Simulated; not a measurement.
The numbers below are computed, except where a source is named.
Th7+, configuration [Xe] 4f14 5d10 6s1 6p(1/2: 2, 3/2: 2) (not the ground configuration). Code: a radial shooting solver on a logarithmic mesh with Libxc functionals. Model: Dirac Kohn-Sham, PBE, spin-unpolarised, spherical densities, finite nucleus; Fermi nuclear charge, rms radius 5.7848 fm.

X-ray form factor f0, the Fourier transform of the density (f0(0) = 83):

sin(theta)/lambda (1/angstrom),f0 (electrons)
0.05,82.367
0.1,80.561
0.15,77.826
0.2,74.486
0.25,70.860
0.3,67.198
0.4,60.328
0.5,54.333
0.6,49.147
0.8,40.753
1,34.411
1.25,28.287
1.5,23.462
2,17.162

Time and hardware: the run behind this took 0.16 s on one thread (processor not recorded).
